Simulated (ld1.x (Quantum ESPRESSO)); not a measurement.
## Pseudopotential generation for cerium: TM, PBE, fully relativistic.

Input for ld1.x (Quantum ESPRESSO) 7.5:

```
&input
   title='Ce', zed=58., rel=2, dft='PBE', iswitch=3,
   config='[Xe] 4f1 5d1 6s0 6p0', rel_dist='average',
   nld=7, rlderiv=2.50, eminld=-11.0, emaxld=5.0, deld=0.04
 /
 &inputp
   pseudotype=2, tm=.true., lloc=0,
   nlcc=.true.,
   file_pseudopw='Ce.UPF', file_wfcaegen='ae.wfc', file_wfcncgen='nc.wfc', file_beta='beta', file_chi='chi'
 /
4
5P  2  1   6.00   0.00  2.30  2.30  0.0
4D  3  2  10.00   0.00  0.75  0.75  0.0
4F  4  3   1.00   0.00  1.70  1.70  0.0
5S  1  0   2.00   0.00  1.45  1.45  0.0
 &test
   configts(1)='4d10 4f1 5s2 5p6 5d1 6s0 6p0'
 /
```

Command:

```bash
ld1.x < Ce.in > Ce.out
```

The program printed (shortened: banner, matrices, multipoles, cross overlaps and the repeated all-electron block are left out):

```
Program LD1 v.7.5
     --------------------------- All-electron run ----------------------------

     Ce
     dirac relativistic calculation

     atomic number is 58.00
     dft =PBE   lsd =0 sic =0 latt =0  beta=0.20 tr2=1.0E-14
     Exchange-correlation= PBE
                           (   1   4   3   4   0   0   0)
     mesh =1255 r(mesh) = 100.94310 a.u. xmin = -7.00 dx = 0.01250
     1 Ry =  13.60569312 eV, c = 137.03599908

     n l j   nl                  e(Ry)          e(Ha)          e(eV)
     Spin orbit split results
     1 0 0.5 1S 1( 2.00)     -2958.2453     -1479.1227    -40248.9778
     2 0 0.5 2S 1( 2.00)      -474.2516      -237.1258     -6452.5220
     2 1 0.5 2P 1( 2.00)      -447.7898      -223.8949     -6092.4904
     2 1 1.5 2P 1( 4.00)      -414.9648      -207.4824     -5645.8838
     3 0 0.5 3S 1( 2.00)      -102.8663       -51.4331     -1399.5667
     3 1 0.5 3P 1( 2.00)       -91.6666       -45.8333     -1247.1872
     3 1 1.5 3P 1( 4.00)       -85.2158       -42.6079     -1159.4196
     4 0 0.5 4S 1( 2.00)       -21.5694       -10.7847      -293.4665
     4 1 0.5 4P 1( 2.00)       -17.4102        -8.7051      -236.8781
     4 1 1.5 4P 1( 4.00)       -16.0248        -8.0124      -218.0284
     3 2 1.5 3D 1( 4.00)       -65.6463       -32.8232      -893.1637
     3 2 2.5 3D 1( 6.00)       -64.2612       -32.1306      -874.3183
     5 0 0.5 5S 1( 2.00)        -3.9185        -1.9593       -53.3144
     5 1 0.5 5P 1( 2.00)        -2.7820        -1.3910       -37.8507
     5 1 1.5 5P 1( 4.00)        -2.5780        -1.2890       -35.0758
     4 2 1.5 4D 1( 4.00)        -9.1991        -4.5996      -125.1604
     4 2 2.5 4D 1( 6.00)        -8.9563        -4.4782      -121.8573
     4 3 2.5 4F 1( 0.43)        -1.3494        -0.6747       -18.3600
     4 3 3.5 4F 1( 0.57)        -1.3248        -0.6624       -18.0247
     5 2 1.5 5D 1( 0.40)        -1.1027        -0.5513       -15.0024
     5 2 2.5 5D 1( 0.60)        -1.0835        -0.5417       -14.7414
     6 0 0.5 6S 1( 0.00)        -1.0112        -0.5056       -13.7578
     6 1 0.5 6P 1( 0.00)        -0.7618        -0.3809       -10.3648
     6 1 1.5 6P 1( 0.00)        -0.7316        -0.3658        -9.9544
     Averaged results
     1 0     1S 1( 2.00)     -2958.2453     -1479.1227    -40248.9778
     2 0     2S 1( 2.00)      -474.2516      -237.1258     -6452.5220
     2 1     2P 1( 6.00)      -425.9065      -212.9532     -5794.7526
     3 0     3S 1( 2.00)      -102.8663       -51.4331     -1399.5667
     3 1     3P 1( 6.00)       -87.3660       -43.6830     -1188.6755
     4 0     4S 1( 2.00)       -21.5694       -10.7847      -293.4665
     4 1     4P 1( 6.00)       -16.4866        -8.2433      -224.3116
     3 2     3D 1(10.00)       -64.8153       -32.4076      -881.8564
     5 0     5S 1( 2.00)        -3.9185        -1.9593       -53.3144
     5 1     5P 1( 6.00)        -2.6460        -1.3230       -36.0007
     4 2     4D 1(10.00)        -9.0535        -4.5267      -123.1785
     4 3     4F 1( 1.00)        -1.3354        -0.6677       -18.1684
     5 2     5D 1( 1.00)        -1.0911        -0.5456       -14.8458
     6 0     6S 1( 0.00)        -1.0112        -0.5056       -13.7578
     6 1     6P 1( 0.00)        -0.7417        -0.3708       -10.0912

     final scf error:  1.3E-15 reached in  26 iterations

     Etot =  -17729.114441 Ry,   -8864.557221 Ha, -241216.890428 eV

     Ekin =   19022.484927 Ry,    9511.242463 Ha,  258814.092353 eV
     Encl =  -43132.338317 Ry,  -21566.169159 Ha, -586845.358821 eV
     Eh   =    6800.260137 Ry,    3400.130068 Ha,   92522.252579 eV
     Exc  =    -419.521188 Ry,    -209.760594 Ha,   -5707.876538 eV

     normalization and overlap integrals

     s(1S/1S) =  1.000000  <r> =   0.0246  <r2> =    0.0008  r(max) =   0.0158
     s(2S/2S) =  1.000000  <r> =   0.1047  <r2> =    0.0130  r(max) =   0.0887
     s(2P/2P) =  1.000000  <r> =   0.0879  <r2> =    0.0095  r(max) =   0.0682
     s(2P/2P) =  1.000000  <r> =   0.0942  <r2> =    0.0108  r(max) =   0.0735
     s(3S/3S) =  1.000000  <r> =   0.2783  <r2> =    0.0886  r(max) =   0.2534
     s(3P/3P) =  1.000000  <r> =   0.2681  <r2> =    0.0835  r(max) =   0.2410
     s(3P/3P) =  1.000000  <r> =   0.2802  <r2> =    0.0911  r(max) =   0.2534
     s(4S/4S) =  1.000000  <r> =   0.6373  <r2> =    0.4583  r(max) =   0.5928
     s(4P/4P) =  1.000000  <r> =   0.6561  <r2> =    0.4896  r(max) =   0.6002
     s(4P/4P) =  1.000000  <r> =   0.6833  <r2> =    0.5307  r(max) =   0.6232
     s(3D/3D) =  1.000000  <r> =   0.2513  <r2> =    0.0746  r(max) =   0.2049
     s(3D/3D) =  1.000000  <r> =   0.2552  <r2> =    0.0767  r(max) =   0.2074
     s(5S/5S) =  1.000000  <r> =   1.5155  <r2> =    2.5775  r(max) =   1.3697
     s(5P/5P) =  1.000000  <r> =   1.6934  <r2> =    3.2395  r(max) =   1.4949
     s(5P/5P) =  1.000000  <r> =   1.7708  <r2> =    3.5421  r(max) =   1.5715
     s(4D/4D) =  1.000000  <r> =   0.7386  <r2> =    0.6328  r(max) =   0.6470
     s(4D/4D) =  1.000000  <r> =   0.7483  <r2> =    0.6493  r(max) =   0.6551
     s(4F/4F) =  1.000000  <r> =   1.0813  <r2> =    1.5265  r(max) =   0.7061
     s(4F/4F) =  1.000000  <r> =   1.0921  <r2> =    1.5592  r(max) =   0.7061
     s(5D/5D) =  1.000000  <r> =   2.5211  <r2> =    7.3502  r(max) =   2.0690
     s(5D/5D) =  1.000000  <r> =   2.5582  <r2> =    7.5657  r(max) =   2.0950
     s(6S/6S) =  1.000000  <r> =   3.6977  <r2> =   15.2384  r(max) =   3.3688
     s(6P/6P) =  1.000000  <r> =   4.3308  <r2> =   20.9155  r(max) =   3.9632
     s(6P/6P) =  1.000000  <r> =   4.4807  <r2> =   22.3743  r(max) =   4.1147

     ------------------------ End of All-electron run ------------------------

     --------------------- Generating NC pseudopotential ---------------------

      Generating local pot.: lloc=0, matching radius rcloc =   1.4500

      Computing core charge for nlcc:

       r > 0.46 : true rho core
       r < 0.46 : rho core = a sin(br)/r    a=  59.71  b=   4.96

      Integrated core pseudo-charge :  14.15

     Fully relativistic calculation: |psi|^2

     Wfc 5P LC norm =  0.99983123 SC norm =  0.00016836 missing  0.00000040

     Wfc 5P LC norm =  0.99984475 SC norm =  0.00015326 missing  0.00000199

     Wfc 4D LC norm =  0.99931928 SC norm =  0.00068072 missing  0.00000000

     Wfc 4D LC norm =  0.99933362 SC norm =  0.00066638 missing  0.00000000

     Wfc 4F LC norm =  0.99965491 SC norm =  0.00034508 missing  0.00000000

     Wfc 4F LC norm =  0.99965987 SC norm =  0.00033920 missing  0.00000092

      Wfc   5P  rcut= 2.315  Using Troullier-Martins method

      Wfc   5P  rcut= 2.315  Using Troullier-Martins method

      Wfc   4D  rcut= 0.752  Using Troullier-Martins method

      Wfc   4D  rcut= 0.752  Using Troullier-Martins method

      Wfc   4F  rcut= 1.715  Using Troullier-Martins method

      Wfc   4F  rcut= 1.715  Using Troullier-Martins method

     ------------------- End of pseudopotential generation -------------------

     Computing logarithmic derivative in   2.51137

       Warning: n=3, l=2 expected 0 nodes, found 1
       Setting wfc to zero for this iteration
       (This warning will only be printed once per wavefunction)

     Computing logarithmic derivative in   2.51137
     Computing the partial wave expansion
       no projector for channel:   0
     R is outside the sphere for l=    1 j= 0.50
     R is outside the sphere for l=    1 j= 1.50
     R is outside the sphere for l=    2 j= 1.50
     R is outside the sphere for l=    2 j= 2.50
     R is outside the sphere for l=    3 j= 2.50
     R is outside the sphere for l=    3 j= 3.50

     ---------------------- Testing the pseudopotential ----------------------

     Ce
     dirac relativistic calculation

     atomic number is 58.00   valence charge is 22.00
     dft =PBE   lsd =0 sic =0 latt =0  beta=0.20 tr2=1.0E-14
     mesh =1255 r(mesh) = 100.94310 xmin = -7.00 dx = 0.01250

     n l  j  nl             e AE (Ry)       e PS (Ry)    De AE-PS (Ry)
     3 2 1.5 4D   1( 4.00)       -9.19912       -9.19849       -0.00063
     3 2 2.5 4D   1( 6.00)       -8.95635       -8.95695        0.00061
     4 3 2.5 4F   1( 0.43)       -1.34943       -1.34942       -0.00001
     4 3 3.5 4F   1( 0.57)       -1.32479       -1.32480        0.00001
     1 0 0.5 5S   1( 2.00)       -3.91854       -3.91857        0.00003
     2 1 0.5 5P   1( 2.00)       -2.78197       -2.78198        0.00000
     2 1 1.5 5P   1( 4.00)       -2.57802       -2.57803        0.00000
     4 2 1.5 5D   1( 0.40)       -1.10266       -0.97219       -0.13047  !
     4 2 2.5 5D   1( 0.60)       -1.08348       -0.96277       -0.12070  !
     2 0 0.5 6S   1( 0.00)       -1.01118       -1.01730        0.00612  !
     3 1 0.5 6P   1( 0.00)       -0.76180       -0.76413        0.00233
     3 1 1.5 6P   1( 0.00)       -0.73164       -0.73525        0.00361

     eps = 4.7E-15  iter = 12

     Etot =  -17729.114441 Ry,   -8864.557221 Ha, -241216.890428 eV
     Etotps =  -450.981347 Ry,    -225.490674 Ha,   -6135.913814 eV

     Ekin =     237.947798 Ry,     118.973899 Ha,    3237.444720 eV
     Encl =    -596.297697 Ry,    -298.148849 Ha,   -8113.043478 eV
     Ehrt =     301.907441 Ry,     150.953720 Ha,    4107.659992 eV
     Ecxc =     -81.521940 Ry,     -40.760970 Ha,   -1109.162498 eV
     (Ecc =     -38.419545 Ry,     -19.209773 Ha,    -522.724542 eV)
     Epseu=    -313.016949 Ry,    -156.508475 Ha,   -4258.812551 eV

     ---------------------- End of pseudopotential test ----------------------
```

A Bessel basis up to 400 Ry misses an occupied level by 1.69 Ry, so cutoffs and ghosts were not judged. The potential misses its own reference levels by up to 1.8 eV, so it is not fit for use. ld1.x takes every shell without a wave as core, so the model core holds the 5d electrons as well and exchange and correlation see them twice. This cancels in the reference configuration, but the file is broken for other ones, and its errors say nothing about a proper core correction.

Generation and configuration tests took about 3.1 s on one core of a shared server CPU.

Transferability test of the new file with ld1.x, input:

```
&input
   title='Ce', zed=58., rel=2, dft='PBE', iswitch=2,
   config='[Xe] 4f1 5d1 6s0 6p0', rel_dist='average'
 /
 &test
   file_pseudo='Ce.UPF', nconf=8,
   configts(1)='4d10 4f1 5s2 5p6 5d1 6s0 6p0',
   configts(2)='4d10 4f1 5s2 5p6 5d1 6s2 6p0',
   configts(3)='4d10 4f1 5s2 5p6 5d1 6s1 6p0',
   configts(4)='4d10 4f1 5s2 5p6 5d0 6s0 6p0',
   configts(5)='4d10 4f1 5s2 5p6 5d0 6s2 6p0',
   configts(6)='4d10 4f0 5s2 5p6 5d2 6s2 6p0',
   configts(7)='4d10 4f1 5s2 5p6 5d2 6s0 6p0',
   configts(8)='4d9 4f1 5s2 5p6 5d1 6s2 6p0'
 /
```

```bash
ld1.x < Ce.test.in > Ce.test.out
```

Pseudopotential blocks of its output, shortened (energy terms left out; the distinct warnings before each block abridged to one line each):

```
     Warning: n=3, l=2 expected 0 nodes, found 1
     ---------------------- Testing the pseudopotential ----------------------

     n l  j  nl             e AE (Ry)       e PS (Ry)    De AE-PS (Ry)
     3 2 1.5 4D   1( 4.00)       -9.19912       -9.19849       -0.00063
     3 2 2.5 4D   1( 6.00)       -8.95635       -8.95695        0.00061
     4 3 2.5 4F   1( 0.43)       -1.34943       -1.34942       -0.00001
     4 3 3.5 4F   1( 0.57)       -1.32479       -1.32480        0.00001
     1 0 0.5 5S   1( 2.00)       -3.91854       -3.91857        0.00003
     2 1 0.5 5P   1( 2.00)       -2.78197       -2.78198        0.00000
     2 1 1.5 5P   1( 4.00)       -2.57802       -2.57803        0.00000
     4 2 1.5 5D   1( 0.40)       -1.10266       -0.97219       -0.13047  !
     4 2 2.5 5D   1( 0.60)       -1.08348       -0.96277       -0.12070  !
     2 0 0.5 6S   1( 0.00)       -1.01118       -1.01730        0.00612  !
     3 1 0.5 6P   1( 0.00)       -0.76180       -0.76413        0.00233
     3 1 1.5 6P   1( 0.00)       -0.73164       -0.73525        0.00361

     eps = 4.9E-15  iter = 12

     Etot =  -17729.114441 Ry,   -8864.557221 Ha, -241216.890428 eV
     Etotps =  -450.981347 Ry,    -225.490674 Ha,   -6135.913816 eV

     ---------------------- End of pseudopotential test ----------------------

          ---------------------- Testing the pseudopotential ----------------------

     n l  j  nl             e AE (Ry)       e PS (Ry)    De AE-PS (Ry)
     3 2 1.5 4D   1( 4.00)       -8.25425       -8.24978       -0.00447
     3 2 2.5 4D   1( 6.00)       -8.01154       -8.00836       -0.00317
     4 3 2.5 4F   1( 0.43)       -0.40917       -0.40784       -0.00133
     4 3 3.5 4F   1( 0.57)       -0.38478       -0.38351       -0.00127
     1 0 0.5 5S   1( 2.00)       -2.97949       -2.98171        0.00222
     2 1 0.5 5P   1( 2.00)       -1.84683       -1.84897        0.00214
     2 1 1.5 5P   1( 4.00)       -1.64509       -1.64741        0.00232
     4 2 1.5 5D   1( 0.40)       -0.23364       -0.13620       -0.09744  !
     4 2 2.5 5D   1( 0.60)       -0.21881       -0.12984       -0.08897  !
     2 0 0.5 6S   1( 2.00)       -0.27520       -0.26873       -0.00647  !
     3 1 0.5 6P   1( 0.00)       -0.10846       -0.09604       -0.01242  !
     3 1 1.5 6P   1( 0.00)       -0.09523       -0.08291       -0.01232  !

     eps = 7.1E-15  iter = 15

     Etot =  -17730.374906 Ry,   -8865.187453 Ha, -241234.039929 eV
     Etotps =  -452.238687 Ry,    -226.119344 Ha,   -6153.020794 eV
     dEtot_ae =      -1.260465 Ry
     dEtot_ps =      -1.257340 Ry,   Delta E=      -0.003125 Ry

     ---------------------- End of pseudopotential test ----------------------

          ---------------------- Testing the pseudopotential ----------------------

     n l  j  nl             e AE (Ry)       e PS (Ry)    De AE-PS (Ry)
     3 2 1.5 4D   1( 4.00)       -8.68930       -8.68382       -0.00548  !
     3 2 2.5 4D   1( 6.00)       -8.44657       -8.44236       -0.00420
     4 3 2.5 4F   1( 0.43)       -0.84287       -0.83948       -0.00340
     4 3 3.5 4F   1( 0.57)       -0.81840       -0.81504       -0.00336
     1 0 0.5 5S   1( 2.00)       -3.41322       -3.41178       -0.00144
     2 1 0.5 5P   1( 2.00)       -2.27981       -2.27821       -0.00159
     2 1 1.5 5P   1( 4.00)       -2.07755       -2.07603       -0.00152
     4 2 1.5 5D   1( 0.40)       -0.63919       -0.52420       -0.11499  !
     4 2 2.5 5D   1( 0.60)       -0.62228       -0.51632       -0.10595  !
     2 0 0.5 6S   1( 1.00)       -0.62384       -0.62176       -0.00208
     3 1 0.5 6P   1( 0.00)       -0.41602       -0.40757       -0.00845  !
     3 1 1.5 6P   1( 0.00)       -0.39475       -0.38631       -0.00844  !

     eps = 6.3E-15  iter = 17

     Etot =  -17729.928763 Ry,   -8864.964382 Ha, -241227.969845 eV
     Etotps =  -451.797560 Ry,    -225.898780 Ha,   -6147.018960 eV
     dEtot_ae =      -0.814322 Ry
     dEtot_ps =      -0.816213 Ry,   Delta E=       0.001891 Ry

     ---------------------- End of pseudopotential test ----------------------

          BEWARE! Errors in PS-KS equations
     ---------------------- Testing the pseudopotential ----------------------

     n l  j  nl             e AE (Ry)       e PS (Ry)    De AE-PS (Ry)
     3 2 1.5 4D   1( 4.00)       -9.98081       -9.90607       -0.07474  !
     3 2 2.5 4D   1( 6.00)       -9.73796       -9.66454       -0.07342  !
     4 3 2.5 4F   1( 0.43)       -2.11847       -2.05080       -0.06767  !
     4 3 3.5 4F   1( 0.57)       -2.09329       -2.02586       -0.06743  !
     1 0 0.5 5S   1( 2.00)       -4.67472       -4.61726       -0.05745  !
     2 1 0.5 5P   1( 2.00)       -3.52090       -3.46865       -0.05224  !
     2 1 1.5 5P   1( 4.00)       -3.30896       -3.25918       -0.04978  !
     4 2 1.5 5D   1( 0.00)       -1.75189       -1.55932       -0.19257  !
     4 2 2.5 5D   1( 0.00)       -1.72860       -1.54770       -0.18090  !
     2 0 0.5 6S   1( 0.00)       -1.51918       -1.51966        0.00047
     3 1 0.5 6P   1( 0.00)       -1.21249       -1.21950        0.00701  !
     3 1 1.5 6P   1( 0.00)       -1.16916       -1.18157        0.01241  !

     eps = 3.9E-15  iter =  9

     Etot =  -17727.705659 Ry,   -8863.852829 Ha, -241197.722965 eV
     Etotps =  -449.727608 Ry,    -224.863804 Ha,   -6118.855827 eV
     dEtot_ae =       1.408782 Ry
     dEtot_ps =       1.253739 Ry,   Delta E=       0.155043 Ry

     ---------------------- End of pseudopotential test ----------------------

          ---------------------- Testing the pseudopotential ----------------------

     n l  j  nl             e AE (Ry)       e PS (Ry)    De AE-PS (Ry)
     3 2 1.5 4D   1( 4.00)       -8.86155       -8.77885       -0.08270  !
     3 2 2.5 4D   1( 6.00)       -8.61886       -8.53750       -0.08136  !
     4 3 2.5 4F   1( 0.43)       -1.00978       -0.93604       -0.07375  !
     4 3 3.5 4F   1( 0.57)       -0.98503       -0.91155       -0.07348  !
     1 0 0.5 5S   1( 2.00)       -3.57568       -3.51266       -0.06302  !
     2 1 0.5 5P   1( 2.00)       -2.43225       -2.37405       -0.05820  !
     2 1 1.5 5P   1( 4.00)       -2.22546       -2.16984       -0.05561  !
     4 2 1.5 5D   1( 0.00)       -0.74654       -0.58609       -0.16046  !
     4 2 2.5 5D   1( 0.00)       -0.72782       -0.57754       -0.15027  !
     2 0 0.5 6S   1( 2.00)       -0.69134       -0.66711       -0.02422  !
     3 1 0.5 6P   1( 0.00)       -0.46749       -0.44185       -0.02564  !
     3 1 1.5 6P   1( 0.00)       -0.44301       -0.41855       -0.02446  !

     eps = 8.6E-15  iter = 14

     Etot =  -17729.904524 Ry,   -8864.952262 Ha, -241227.640058 eV
     Etotps =  -451.891932 Ry,    -225.945966 Ha,   -6148.302947 eV
     dEtot_ae =      -0.790083 Ry
     dEtot_ps =      -0.910584 Ry,   Delta E=       0.120501 Ry

     ---------------------- End of pseudopotential test ----------------------

          ---------------------- Testing the pseudopotential ----------------------

     n l  j  nl             e AE (Ry)       e PS (Ry)    De AE-PS (Ry)
     3 2 1.5 4D   1( 4.00)       -8.81728       -8.86419        0.04691  !
     3 2 2.5 4D   1( 6.00)       -8.57002       -8.61872        0.04870  !
     4 3 2.5 4F   1( 0.00)       -0.85430       -0.87354        0.01925  !
     4 3 3.5 4F   1( 0.00)       -0.82644       -0.84616        0.01972  !
     1 0 0.5 5S   1( 2.00)       -3.22163       -3.26749        0.04586  !
     2 1 0.5 5P   1( 2.00)       -2.04686       -2.09576        0.04890  !
     2 1 1.5 5P   1( 4.00)       -1.82832       -1.87330        0.04498  !
     4 2 1.5 5D   1( 0.80)       -0.31043       -0.19774       -0.11270  !
     4 2 2.5 5D   1( 1.20)       -0.29167       -0.18932       -0.10235  !
     2 0 0.5 6S   1( 2.00)       -0.29300       -0.29850        0.00550  !
     3 1 0.5 6P   1( 0.00)       -0.11250       -0.10506       -0.00744  !
     3 1 1.5 6P   1( 0.00)       -0.09778       -0.09012       -0.00766  !

     eps = 6.5E-15  iter = 17

     Etot =  -17730.025557 Ry,   -8865.012779 Ha, -241229.286793 eV
     Etotps =  -451.779223 Ry,    -225.889612 Ha,   -6146.769470 eV
     dEtot_ae =      -0.911116 Ry
     dEtot_ps =      -0.797876 Ry,   Delta E=      -0.113240 Ry

     ---------------------- End of pseudopotential test ----------------------

          ---------------------- Testing the pseudopotential ----------------------

     n l  j  nl             e AE (Ry)       e PS (Ry)    De AE-PS (Ry)
     3 2 1.5 4D   1( 4.00)       -8.53399       -8.59871        0.06472  !
     3 2 2.5 4D   1( 6.00)       -8.29120       -8.35715        0.06595  !
     4 3 2.5 4F   1( 0.43)       -0.69125       -0.75255        0.06131  !
     4 3 3.5 4F   1( 0.57)       -0.66701       -0.72816        0.06115  !
     1 0 0.5 5S   1( 2.00)       -3.26299       -3.32022        0.05723  !
     2 1 0.5 5P   1( 2.00)       -2.13777       -2.19084        0.05307  !
     2 1 1.5 5P   1( 4.00)       -1.93926       -1.99033        0.05108  !
     4 2 1.5 5D   1( 0.80)       -0.53884       -0.46772       -0.07112  !
     4 2 2.5 5D   1( 1.20)       -0.52365       -0.46047       -0.06318  !
     2 0 0.5 6S   1( 0.00)       -0.55948       -0.57986        0.02038  !
     3 1 0.5 6P   1( 0.00)       -0.36641       -0.37623        0.00981  !
     3 1 1.5 6P   1( 0.00)       -0.34784       -0.35687        0.00903  !

     eps = 6.9E-15  iter = 12

     Etot =  -17729.916209 Ry,   -8864.958104 Ha, -241227.799032 eV
     Etotps =  -451.688023 Ry,    -225.844011 Ha,   -6145.528623 eV
     dEtot_ae =      -0.801768 Ry
     dEtot_ps =      -0.706675 Ry,   Delta E=      -0.095092 Ry

     ---------------------- End of pseudopotential test ----------------------

          ---------------------- Testing the pseudopotential ----------------------

     n l  j  nl             e AE (Ry)       e PS (Ry)    De AE-PS (Ry)
     3 2 1.5 4D   1( 3.60)       -9.61666       -9.69170        0.07504  !
     3 2 2.5 4D   1( 5.40)       -9.36688       -9.44094        0.07407  !
     4 3 2.5 4F   1( 0.43)       -1.59789       -1.57118       -0.02671  !
     4 3 3.5 4F   1( 0.57)       -1.56864       -1.54218       -0.02646  !
     1 0 0.5 5S   1( 2.00)       -3.87734       -3.85605       -0.02129  !
     2 1 0.5 5P   1( 2.00)       -2.68214       -2.67092       -0.01122  !
     2 1 1.5 5P   1( 4.00)       -2.45466       -2.44058       -0.01408  !
     4 2 1.5 5D   1( 0.40)       -0.85985       -0.67832       -0.18153  !
     4 2 2.5 5D   1( 0.60)       -0.83698       -0.66799       -0.16899  !
     2 0 0.5 6S   1( 2.00)       -0.72867       -0.72233       -0.00634  !
     3 1 0.5 6P   1( 0.00)       -0.48879       -0.47346       -0.01533  !
     3 1 1.5 6P   1( 0.00)       -0.46183       -0.44877       -0.01306  !

     eps = 6.7E-15  iter = 19

     Etot =  -17721.603811 Ry,   -8860.801905 Ha, -241114.703098 eV
     Etotps =  -443.432246 Ry,    -221.716123 Ha,   -6033.203065 eV
     dEtot_ae =       7.510630 Ry
     dEtot_ps =       7.549101 Ry,   Delta E=      -0.038471 Ry

     ---------------------- End of pseudopotential test ----------------------
```
